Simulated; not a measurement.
Gas-phase reaction in SMILES: [F][Cu] → [Cu][F] as triplet, charge 0 (to the triplet)

Wanted: adiabatic triplet-singlet gap, E(triplet) - E(singlet) (0 K, with zero-point energies), in eV. Terms: six Cartesian d functions in 6-31G* and its kin unless marked 5d; spin-orbit terms left out; non-relativistic; open shells spin-unrestricted. First-principles rows: single points at B3LYP-D3(BJ) geometries, with unscaled harmonic terms from B3LYP/6-31G* (LANL2DZ past Ar) at its own minima. Levels can end on unlike triplets.

```
species                       coefficient  E at HF/6-31G*, Eh  E at wB97X-V/def2-TZVPD, Eh  zero-point energy, kcal/mol
----------------------------  -----------  ---------------------------  ------------------------------------  ---------------------------
[F][Cu]                                -1                  -1738.04622                           -1740.21247                         0.92
[F][Cu] as triplet, charge 0           +1                  -1738.11272                           -1740.13798                         0.90
```

 1 Eh = 27.2114 eV and 1 eV = 23.0605 kcal/mol.

**Question.** Compute it at each level from the table.

**Answer.** 
- HF/6-31G*: the sum of coefficient times E is -0.06650 Eh, or -1.810 eV; the thermal terms add -0.001. Result: -1.81 eV.
- wB97X-V/def2-TZVPD: the sum of coefficient times E is 0.07449 Eh, or 2.027 eV; the thermal terms add -0.001. Result: 2.03 eV.
